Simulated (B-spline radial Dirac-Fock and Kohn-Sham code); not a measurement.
## Electron momentum distribution of Fm⁴⁷⁺: Compton profiles

System: Fm⁴⁷⁺ in the configuration [Kr] 4d10 4f7.

These are calculated numbers from a radial finite-basis atomic code; the model is the impulse approximation on configuration-average Dirac-Fock orbitals. pz is in atomic units of momentum; subshell profiles are per electron, for a selection of subshells; open shells are spread over both j values by their weights.

```
 pz   J total   J 2s1/2   J 3p3/2   J 3d3/2   J 4f7/2
  0     1.961    0.0234    0.0338    0.0216    0.0366
0.8     1.954    0.0234    0.0338    0.0216    0.0366
  1     1.950    0.0234    0.0338    0.0216    0.0366
1.2     1.945    0.0233    0.0338    0.0216    0.0366
1.4     1.939    0.0233    0.0338    0.0216    0.0366
1.6     1.933    0.0233    0.0338    0.0216    0.0366
1.8     1.925    0.0232    0.0338    0.0216    0.0366
  2     1.916    0.0232    0.0338    0.0216    0.0366
2.5     1.890    0.0231    0.0337    0.0216    0.0366
  3     1.858    0.0229    0.0336    0.0216    0.0366
  4     1.773    0.0226    0.0333    0.0216    0.0365
  5     1.662    0.0221    0.0327    0.0216    0.0363
  7     1.386    0.0209    0.0303    0.0215    0.0346
 10    0.9682    0.0186    0.0240    0.0208    0.0274
 15    0.5397    0.0141    0.0115    0.0174    0.0120
 20    0.3319   0.00967   0.00412    0.0122   0.00402
 30    0.1434   0.00363   0.00152   0.00431  0.000402
 40   0.07094   0.00123   0.00136   0.00130  4.83e-05
 60   0.02380  0.000545  0.000488  0.000134  1.42e-06
100  0.005936  0.000387  4.37e-05  4.03e-06    < 1e-6
```

J(0) = 1.961. The 4d5/2 subshell gives the largest part, 15 %.

Mean momentum ⟨p⟩ by subshell (a.u.): 1s1/2 132, 2s1/2 46.8, 2p1/2 60.3, 2p3/2 45.6, 3s1/2 22.9, 3p1/2 27.2, 3p3/2 22.9, 3d3/2 27.4, 3d5/2 26.2, 4s1/2 13.0, 4p1/2 14.6, 4p3/2 13.0, 4d3/2 14.7, 4d5/2 14.2, 4f5/2 15.9, 4f7/2 15.7.
